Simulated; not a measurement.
Reaction (substitution at a C–O bond): `BOCN` + H–F → `NCF` + `BO`

Gas-phase electronic energies from the program, PBE0-D4/def2-TZVP geometries. CBS: MP2 limit from def2 TZ/QZ plus the TZ coupled-cluster correction, frozen cores. This one scheme is used for every species. DFT in def2-TZVPP. HSE06 is defined as in plane-wave codes. One conformer a species, not always the lowest.

Is it downhill or uphill in electronic energy at CCSD(T)/CBS, and by how much? (Best estimate.)

Computed: Downhill: ΔE = -3.6 kJ/mol.

What do these levels give: PBE-D4, BLYP-D4, HSE06-D4, BHLYP-D4, B2PLYP, r2SCAN, r2SCAN0, CAM-B3LYP, CCSD(T)/def2-SVP, HF/def2-TZVPP, CCSD(T)/def2-TZVPP, HF/def2-QZVPP? (Best estimate.)

The calculation gave: PBE-D4 -11.3, BLYP-D4 -13.3, HSE06-D4 -10.1, BHLYP-D4 -13.4, B2PLYP -13.1, r2SCAN -15.1, r2SCAN0 -13.2, CAM-B3LYP -17.8, CCSD(T)/def2-SVP -13.7, HF/def2-TZVPP -21.9, CCSD(T)/def2-TZVPP -5.7, HF/def2-QZVPP -21.3 kJ/mol.

What do rigid-rotor, harmonic-oscillator terms from PBE0-D4/def2-TZVP frequencies (298.15 K, 1 bar) make of the CCSD(T)/CBS value? (Best estimate.)

Computed: ΔZPE = +4.8 kJ/mol, ΔH = -1.1 kJ/mol, ΔS = 20 J/(mol·K), ΔG = -7.0 kJ/mol.

Largest T1 diagnostic among the species: 0.014.

At CCSD(T), def2-SVP lies −10.1 kJ/mol from the extrapolated value and def2-TZVPP −2.1 kJ/mol. In def2-TZVPP, CCSD(T) changes the Hartree–Fock value by +16.2 kJ/mol (the triples alone add +2.1 kJ/mol) and MP2 changes it by +19.7 kJ/mol. The D4 term adds +5.9 kJ/mol with B3LYP and +3.3 kJ/mol with PBE0; it sums over pairs of atoms, weighted by their polarisabilities, and B3LYP, whose exchange is more repulsive, gets the larger term.

B3LYP here is the variant with VWN-RPA as its local correlation; programs differ in this.

Wall times of runs on species here (2 to 10 atoms): CCSD(T)/def2-SVP single point (4 runs), 0.15 to 3.7 s each; HSE06-D4/def2-TZVPP single point, 0.86 s; BHLYP-D4/def2-TZVPP single point (4 runs), 0.2 to 2.8 s each; PBE0-D4/def2-TZVP relaxation (4 runs), 0.76 to 42 s each; MP2/def2-QZVPP single point (2 runs), 6 to 22 s each; PBE0-D4/def2-TZVP vibrational analysis (4 runs), 1.2 s to 2 min each. They ran on 2 threads of Arm Neoverse V1 or Arm Neoverse V2 (where recorded). Some hosts were shared, so the times are rough. The program was a development build.
